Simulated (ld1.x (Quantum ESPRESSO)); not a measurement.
## Np: excitation energies, all-electron against ultrasoft

```
Element                 : neptunium
Generator               : ld1.x (Quantum ESPRESSO) 7.5
Type                    : ultrasoft
Functional              : PW91
Relativity              : scalar-relativistic
Frozen core             : [Xe] 4f14 5d10
Valence charge          : 15
Reference configuration : 5f4 6s2 6p6 6d1 7s2 7p0
Partial waves           : 6s (bound): rcut 1.80, rcutus 1.95 bohr; 7s (bound): rcut 1.80, rcutus 1.95 bohr; 6p (bound): rcut 2.30, rcutus 2.40 bohr; 7p (bound, empty): rcut 2.30, rcutus 2.40 bohr; 6d (bound): rcut 2.60, rcutus 2.90 bohr; 6d channel at 1 Ry: rcut 2.60, rcutus 2.90 bohr; 5f (bound): rcut 1.45, rcutus 1.55 bohr; 5f channel at 1.4 Ry: rcut 1.45, rcutus 1.55 bohr
Local potential         : all-electron potential smoothed inside 2.35 bohr (lloc = -1)
Core correction         : a·sin(br)/r model core inside 0.75 bohr
Augmentation charge     : PSQ, radius 1.60 bohr
```

Energies are relative to the spin-unpolarised reference configuration 5f4 6s2 6p6 6d1 7s2 7p0; without spin polarisation the order of configurations can differ from experiment.

Its overlap operator is not positive definite in a basis up to 400 Ry (lowest eigenvalue d -0.87), so the file is unfit for use: the generalised eigenproblem breaks down once the basis is large enough, and its test numbers describe a broken file.

| valence configuration | charge | ΔE all-electron (eV) | error AE − PS (meV) |
| --- | --- | --- | --- |
| 5f4 6s2 6p6 6d1 7s1 7p0 | +1 | 6.865 | -4.7 |
| 5f4 6s2 6p6 6d1 7s0 7p0 | +2 | 19.153 | -18 |
| 5f4 6s2 6p6 6d0 7s0 7p0 | +3 | 37.578 | -19 |
| 5f4 6s2 6p6 6d2 7s0 7p0 | +1 | 8.505 | -18 |
| 5f4 6s1 6p6 6d1 7s2 7p0 | +1 | 55.067 | -96 |
| 5f4 6s2 6p6 6d1 7s0 7p2 | 0 | 6.808 | -8.1 |
| 5f4 6s2 6p6 6d1 7s1 7p1 | 0 | 3.302 | -2.6 |

The ghost test of this file was not conclusive.

The calculation behind this took 3.1 s of wall time on one thread (processor not recorded).
